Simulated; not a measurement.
Reactions of ClH7N2O2Si2 (`N[SiH](O)O[SiH](N)Cl`).

Gas-phase electronic energies from the program, PBE0-D4/def2-TZVP geometries. CCSD(T)/CBS is the MP2 limit (def2-TZVPP, def2-QZVPP) plus CCSD(T) − MP2 in def2-TZVPP, frozen cores. This one scheme is used for every species. DFT in def2-TZVPP. For Br outer-core shells are correlated without core-valence functions, which leaves a few kJ/mol of doubt a bond. Scalar relativity is left out up to krypton. One conformer a species, not always the lowest.

| reaction | CCSD(T)/CBS(def2) (kJ/mol) |
| --- | --- |
| `N[Si@H](Cl)O[Si@@H](N)O` + HCl → `N[SiH](Cl)Cl` + `N[SiH](O)O` | 30 |
| `N[Si@H](Cl)O[Si@@H](N)O` + HBr → `N[SiH](O)Br` + `N[SiH](O)Cl` | ? |
| `N[Si@H](Cl)O[Si@@H](N)O` + CH₃SH → `CS[SiH](N)Cl` + `N[SiH](O)O` | 65 |
| `N[Si@H](Cl)O[Si@@H](N)O` + `N[SiH2]N` → `N[SiH2]N[SiH](N)Cl` + `N[SiH](O)O` | 47 |

Q: Fill in the missing values. (An estimate is asked.)

A: Computed: `N[Si@H](Cl)O[Si@@H](N)O` + HBr → `N[SiH](O)Br` + `N[SiH](O)Cl`: +26.9 kJ/mol.

Largest T1 diagnostic: 0.011, for `N[SiH](O)O`.

Wall times of runs on species here: PBE0-D4/def2-TZVP vibrational analysis (9 runs), 1.5 s to 2.6 min each. They ran on 2 to 4 threads of various AMD EPYC, Arm Neoverse and Intel Xeon processors (where recorded). Some shared hosts; development build.
